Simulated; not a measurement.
Results of a calculation; reference values are marked as such.
Eu2+, 61 electrons, occupied as [Xe] 4f7 (the NIST ground configuration).

Code: a radial shooting solver on a logarithmic mesh with Libxc functionals. Model: scalar-relativistic Kohn-Sham, PBE, spin-polarised, spherical densities, finite nucleus; open shells are filled with parallel spins first (spin-orbit coupling, left out, can overturn this in heavy ions); Fermi nuclear charge, rms radius 5.1115 fm.

Energy parts (eV):
part                      energy
total                 -295052.38
kinetic                316055.24
electron-nucleus      -718369.90
Hartree                113849.79
exchange-correlation    -6587.50

Orbitals (lengths in bohr, moments of r in powers of bohr):
| orbital | occ. | eigenvalue (eV) | <r^2> | <r^4> |
|---|---|---|---|---|
| 1s down | 1 | -48375.17 | 0.0006793 | 1.225e-06 |
| 1s up | 1 | -48375.17 | 0.0006793 | 1.225e-06 |
| 2s up | 1 | -7954.285 | 0.01068 | 0.0001961 |
| 2s down | 1 | -7954.251 | 0.01068 | 0.0001961 |
| 2p up | 3 | -7088.887 | 0.008591 | 0.0001459 |
| 2p down | 3 | -7088.864 | 0.008591 | 0.0001459 |
| 3s up | 1 | -1760.823 | 0.07121 | 0.007655 |
| 3s down | 1 | -1758.534 | 0.07109 | 0.007627 |
| 3p up | 3 | -1491.430 | 0.07136 | 0.008018 |
| 3p down | 3 | -1489.152 | 0.07121 | 0.007983 |
| 3d up | 5 | -1130.907 | 0.06010 | 0.006441 |
| 3d down | 5 | -1129.161 | 0.05992 | 0.006399 |
| 4s up | 1 | -361.8397 | 0.3620 | 0.1906 |
| 4s down | 1 | -356.2445 | 0.3618 | 0.1905 |
| 4p up | 3 | -273.2595 | 0.4091 | 0.2506 |
| 4p down | 3 | -267.6742 | 0.4090 | 0.2508 |
| 4d up | 5 | -149.8278 | 0.4973 | 0.4038 |
| 4d down | 5 | -144.2604 | 0.4987 | 0.4083 |
| 5s up | 1 | -59.2993 | 2.115 | 6.632 |
| 5s down | 1 | -56.1320 | 2.193 | 7.170 |
| 5p up | 3 | -38.0787 | 2.918 | 13.17 |
| 5p down | 3 | -35.7173 | 3.069 | 14.66 |
| 4f up | 7 | -17.6306 | 1.176 | 4.144 |
| 4f down | 0 | -12.8264 | 1.484 | 7.850 |

The highest occupied level is 4f up at -17.631 eV. The spin density at the nucleus is 1.14 e/bohr^3 (1s 0.01, 2s -0.74, 3s -14.03, 4s 1.02, 5s 14.87).

Time and hardware: the calculation behind this took 0.19 s on one thread (processor not recorded).
